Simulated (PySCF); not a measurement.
Two species compared at the same levels of theory.

First species: C4H5NO.
SMILES: `NC1=COC=C1`

Second species: TaS(OMe)3, C3H9O3STa (singlet state).
SMILES: `C[O][Ta](=[S])([O]C)[O]C`

Levels: CAM-B3LYP/def2-SVPD for HOMO energy, LUMO energy, HOMO–LUMO gap and static isotropic polarisability; TDDFT CAM-B3LYP/def2-SVPD for lowest singlet excitation; TDA CAM-B3LYP/def2-SVPD for lowest triplet excitation (Tamm–Dancoff). Geometries: PBE0-D3(BJ)/def2-SVP. Each species is one conformer at its optimised geometry, gas phase (atoms past krypton carry core potentials, spin–orbit coupling is left out). Electronic properties by PySCF.

Dipoles, sizes and rotational constants follow the conformer. The torsions of the flexible species, by atom-mapped SMILES:
- `[NH2:1][c:2]1[cH:3][cH:4][o:5][cH:6]1`: H–N1–C2–C3 -162°, H–N1–C2–C3 -35°

(1) Which of the two has the higher HOMO energy, and by how much?

(2) Which of the two has the higher HOMO–LUMO gap, and by how much?

(3) Which of the two has the higher T1 energy, and by how much?

(4) Which of the two has the higher LUMO energy, and by how much?

(5) Which of the two has the higher static isotropic polarisability, and by how much?

(6) Which has the higher S1 energy?

Answers

(1) The first: -7.15 eV against -8.40 eV, a difference of 1.25 eV.

(2) The second: 8.73 eV against 8.51 eV, a difference of 0.22 eV.

(3) The second: 4.06 eV against 3.82 eV, a difference of 0.24 eV.

(4) The first: 1.36 eV against 0.33 eV, a difference of 1.03 eV.

(5) The second: 116.1 au against 56.5 au, a difference of 59.6 au.

(6) The first: 5.41 eV against 4.62 eV, a difference of 0.79 eV.

On the first: The principal polarisabilities are 38.2, 61.8 and 69.5 au; their mean is the isotropic value. The vertical singlet–triplet gap S1 − T1 is 1.59 eV (TDDFT singlet less Tamm–Dancoff triplet; S1: HOMO→LUMO, weight 0.90; T1: HOMO→LUMO+1, weight 0.76).

On the second: The polarisability is 17.21 Å³ as a volume (1 au = 0.148185 Å³). The vertical singlet–triplet gap S1 − T1 is 0.56 eV (TDDFT singlet less Tamm–Dancoff triplet). Atoms past krypton carry effective core potentials; spin–orbit coupling is left out.

Timing: of two timed runs behind this (TDDFT CAM-B3LYP/def2-SVPD; inputs of 11 to 17 atoms), the shorter took 40 s of wall time and the longer 2.1 min, on one thread of Intel Xeon Platinum 8259CL (where recorded). Some hosts were shared with other jobs.
